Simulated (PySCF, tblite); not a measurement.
Compound: C₅H₆ClF₂O (doublet state).
Structure used (GFN2-xTB), in Å, numbered top down from 1:
```xyz
15
C5H6ClF2O angstrom
O     -0.0305    1.6659   -1.7979
C     -0.8078    1.2900   -0.9311
C     -0.6007    0.1264   -0.1298
C     -1.5317   -0.2565    0.9367
Cl    -2.5275   -1.6490    0.3027
C      0.5948   -0.7139   -0.4013
C      1.8646   -0.0153    0.1081
F      1.7898    0.1745    1.4481
F      2.9427   -0.7991   -0.1001
H     -1.7244    1.8622   -0.7070
H     -2.2360    0.5318    1.1951
H     -1.0250   -0.6399    1.8222
H      0.7321   -0.8386   -1.4790
H      0.5185   -1.6878    0.0841
H      2.0368    0.9573   -0.3728
```

Jobs on this species (15 atoms, 79 electrons) with PySCF (density fitting) and tblite. Hardware of each: one thread of an Arm Neoverse V1, no GPU, shared host. The host was shared with other jobs, so the times are rough.

```csv
level and settings,work,basis functions,SCF cycles,wall time
"UKS B3LYP, pcH-1 on C Cl F H O, non-relativistic, mean-field spin-orbit, GIAO","unrestricted SCF, g, hyperfine, density and orbital grids written",295,?,?
GFN2-xTB,L-BFGS relaxation,–,–,–
GFN2-xTB,Hessian by finite differences,–,–,–
```

Task: Fill in the missing figures.

Result: 
- UKS B3LYP, pcH-1 on C Cl F H O, non-relativistic, mean-field spin-orbit, GIAO; unrestricted SCF, g, hyperfine, density and orbital grids written: 1.9 min, 16 SCF cycles
